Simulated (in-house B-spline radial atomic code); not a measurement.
Fr3+: [Xe] 4f14 5d10 6s2 6p4

All numbers are computed (Dirac-Kohn-Sham LDA VWN5, spherical fractional occupations; Fermi nucleus of rms radius 5.6951 fm) with a B-spline radial code for spherical atoms, not measured.

Screening seen three ways: the hydrogenic charge with the same mean radius, Z_r = [3n² - l(l+1)]/(2<r>), the one with the same energy, Z_e = n√(-2ε), and Slater's rules. Values are occupation-weighted means over j. An effective charge above Z reflects the relativistic contraction of the inner shells.

```
shell  electrons   ε (eV)  <r> (bohr)     Z_r    Z_e  Slater
   1s          2  -101050     0.01481  101.25  86.18   86.70
   2s          2   -18494     0.06152   97.52  73.74   82.85
   2p          6   -15882     0.05649   88.51  68.33   82.85
   3s          2  -4582.2        0.16   84.38  55.06   75.75
   3p          6  -3832.7      0.1622   77.06  50.35   75.75
   3d         10  -3022.7      0.1484   70.74  44.72   65.85
   4s          2  -1128.8      0.3503   68.51  36.43   59.25
   4p          6  -879.78      0.3734   61.60  32.17   59.25
   4d         10  -581.49      0.3918   53.60  26.15   47.85
   4f         14  -271.56      0.3977   45.26  17.87   36.45
   5s          2  -248.79        0.75   50.00  21.38   29.35
   5p          6  -173.89      0.8434   43.28  17.88   29.35
   5d         10  -85.201       1.032   33.44  12.51   15.85
   6s          2  -54.772       1.708   31.61  12.04    9.95
   6p          4  -37.456       2.063   25.69   9.96    9.95
```

The least bound orbital is 6p3/2 at -35.59 eV, and it is also the most diffuse (<r> = 2.133 bohr).

Spin-orbit splittings of the orbital energies (j = l + 1/2 above j = l - 1/2 when positive): 2p 2906 eV, 3p 659.2 eV, 3d 137.5 eV, 4p 167 eV, 4d 31.09 eV, 4f 7.627 eV, 5p 36.11 eV, 5d 5.034 eV, 6p 5.588 eV.

For the 1s electron the small component carries 11.2 % of the norm, the zero-frequency Breit interaction raises the level by 420.3 eV, self-energy by 279.9 eV, and vacuum polarisation lowers it by 64.45 eV.

Cost: the calculation behind this took 2.8 s of wall time on one thread (processor not recorded).
